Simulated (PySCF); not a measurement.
Al2(mu-Br)2(H)4 (Al2Br2H4), SMILES [AlH2][Br].[AlH2][Br] (of the two monomers; the molecule is their bridged dimer), neutral, multiplicity 1. Atoms are numbered in the order given.

```xyz
8

Al     1.7087     0.0000    -0.0048
Al    -1.7087     0.0000    -0.0048
Br     0.0000     1.7878     0.0022
H      2.4077     0.0000     1.4091
H      2.3956     0.0000    -1.4246
Br     0.0000    -1.7878     0.0022
H     -2.4077     0.0000     1.4091
H     -2.3956     0.0000    -1.4246
```
Charge 0, spin multiplicity 1.

Coordinates come from a PBE0-D3(BJ)/def2-SVP optimisation. The isomer is the one that the SMILES or the coordinates give; other isomers of the formula were not compared.

Method: PySCF with HF/def2-TZVP.

Atomic charges (e):

```csv
atom,meta-Löwdin,Mulliken,IAO
Al1,0.60,0.57,0.72
Al2,0.60,0.57,0.72
Br3,-0.25,-0.30,-0.23
H4,-0.18,-0.13,-0.25
H5,-0.18,-0.13,-0.25
Br6,-0.25,-0.30,-0.23
H7,-0.18,-0.13,-0.25
H8,-0.18,-0.13,-0.25
```
